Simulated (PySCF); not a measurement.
HLiO, charge +1, doublet, at a GFN2-xTB geometry (such geometries of metal compounds can be far from the true shape) (a state made from the parent by changing its charge; the spin is typed, not shown lowest); PBE0/6-31G run with PySCF.

Starting point, a job that works:

Input for PySCF:
```python
from pyscf import gto, scf, dft

mol = gto.Mole()
mol.atom = '''
    Li   -0.000000   -0.000000   -1.424971
    O     0.000000    0.000000    0.366639
    H     0.000000    0.000000    1.341799
'''
mol.basis = '6-31g'
mol.charge = 1
mol.spin = 1
mol.verbose = 4
mol.build()

mf = dft.UKS(mol)
mf.xc = 'pbe0'
mf.kernel()
```

It converges to -82.93771 Eh.

Edit:
```diff
 mf = dft.UKS(mol)
-mf.xc = 'pbe0'
+mf.xc = '0.25*HF + 0.75*PBE + PBE'
 mf.kernel()
```

Q: What happens when this is run?

A: The text has no comma between exchange and correlation. The run ends without an error, but with the wrong result: -93.63750 Eh against -82.93771 Eh for the correct input (-10.70 Eh). Signs: functional in use 0.25*HF + 0.75*PBE + PBE in place of pbe0; <S^2> 0.76 in place of 0.75.

Edit:
```diff
 mf = dft.UKS(mol)
-mf.xc = 'pbe0'
+mf = mf.define_xc_('0.25*HF + 0.75*PBE, PBE', xctype='GGA')
 mf.kernel()
```

Q: Predict the outcome of the edited job.

A: The hybrid was given through define_xc_ with an HF term. The run doesn't converge: `SCF not converged.`.

Edit:
```diff
 mf = dft.UKS(mol)
-mf.xc = 'pbe0'
+mf.xc = '0.25*HF + PBE, PBE'
 mf.kernel()
```

Q: Predict the outcome of the edited job.

A: The exchange weights add up to more than one. The run ends without an error, but with the wrong result: -85.49572 Eh against -82.93771 Eh for the correct input (-2.56 Eh). Signs: functional in use 0.25*HF + PBE, PBE in place of pbe0.
